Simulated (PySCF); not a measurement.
## Field gradients at the hydrogen positions

cis-Ti(THF)2F4, C₈H₁₆F₄O₂Ti (singlet state).
Cartesian coordinates in Å at the PBE0-D3(BJ)/def2-SVP level; atoms count from 1:
```
atom  x, y, z in Å
Ti1   -1.4853    0.0119   -1.2636
O2    -1.1643    0.0300    0.9206
C3    -0.8188   -1.1215    1.6985
C4    -1.0094   -0.6791    3.1373
C5    -2.1793    0.2912    3.0110
C6    -1.8615    1.0058    1.7102
H7     0.2099   -1.4106    1.4426
H8    -1.4856   -1.9517    1.4199
H9    -1.2077   -1.5238    3.8120
H10   -0.1125   -0.1543    3.5045
H11   -3.1264   -0.2635    2.9171
H12   -2.2742    0.9836    3.8593
H13   -2.7481    1.3297    1.1495
H14   -1.1990    1.8742    1.8546
F15   -1.4891   -0.0118   -3.0132
O16    0.7113    0.0117   -1.3578
C17    1.5470    1.1462   -1.1112
C18    2.9486    0.6547   -1.4211
C19    2.6903   -0.3307   -2.5568
C20    1.3946   -0.9928   -2.1211
H21    1.3926    1.4634   -0.0712
H22    1.2342    1.9709   -1.7706
H23    3.6287    1.4733   -1.6958
H24    3.3783    0.1347   -0.5495
H25    2.5426    0.2107   -3.5047
H26    3.5026   -1.0560   -2.7049
H27    0.7435   -1.2918   -2.9537
H28    1.5594   -1.8682   -1.4735
F29   -3.2036    0.0271   -0.9185
F30   -1.1539    1.7495   -0.9724
F31   -1.1264   -1.7233   -0.9841
```

Level: PBE0/pcSseg-1 (pcSseg-2 on Ti) (PySCF, non-relativistic); Q(2H) = 0.00286 b; rigid geometry, the same for H and D, with no vibrational averaging.

Task: Rank these positions by the coupling χzz of a deuteron there, largest first.
A. H9 (hydrogen on carbon)
B. H11 (hydrogen on carbon)
C. H22 (hydrogen on carbon)

Result: A (197 kHz), B (191 kHz), C (186 kHz).

Task: Give the electric field gradient Vzz (the principal value of largest size), its asymmetry and the 2H coupling at each hydrogen.

Result: 
| atom | bonded to | bond length (Å) | Vzz (au) | η | χzz (kHz) |
| --- | --- | --- | --- | --- | --- |
| H7 | C3 | 1.099 | 0.2860 | 0.07 | 192 |
| H8 | C3 | 1.101 | 0.2767 | 0.07 | 186 |
| H9 | C4 | 1.099 | 0.2926 | 0.01 | 197 |
| H10 | C4 | 1.102 | 0.2851 | 0.01 | 192 |
| H11 | C5 | 1.102 | 0.2838 | 0.01 | 191 |
| H12 | C5 | 1.099 | 0.2928 | 0.01 | 197 |
| H13 | C6 | 1.098 | 0.2789 | 0.08 | 187 |
| H14 | C6 | 1.102 | 0.2796 | 0.07 | 188 |
| H21 | C17 | 1.098 | 0.2863 | 0.07 | 192 |
| H22 | C17 | 1.101 | 0.2765 | 0.07 | 186 |
| H23 | C18 | 1.099 | 0.2925 | 0.01 | 197 |
| H24 | C18 | 1.102 | 0.2851 | 0.01 | 192 |
| H25 | C19 | 1.102 | 0.2842 | 0.01 | 191 |
| H26 | C19 | 1.099 | 0.2928 | 0.01 | 197 |
| H27 | C20 | 1.098 | 0.2788 | 0.08 | 187 |
| H28 | C20 | 1.101 | 0.2798 | 0.07 | 188 |

Task: A static deuteron (I = 1) shows a doublet split by (3/2)χ, (3/4)χ(1 + η) and (3/4)χ(1 − η) with the field along z, y and x of the gradient. What are these for H7?

Result: With |χ| = 192.2 kHz and η = 0.070: 288, 154 and 134 kHz, to first order and without motion.

Isolated species at its PBE0-D3(BJ)/def2-SVP geometry, gas phase. The small basis limits the accuracy of the gradients.

Timing: the PBE0/pcSseg-1 Ti:pcSseg-2 NMR shielding run behind this (31 atoms in its input) took 2.9 min (wall time) on 2 threads of Intel Xeon Platinum 8488C, with a peak memory of 3.7 GiB. The host was shared, so the time is rough.
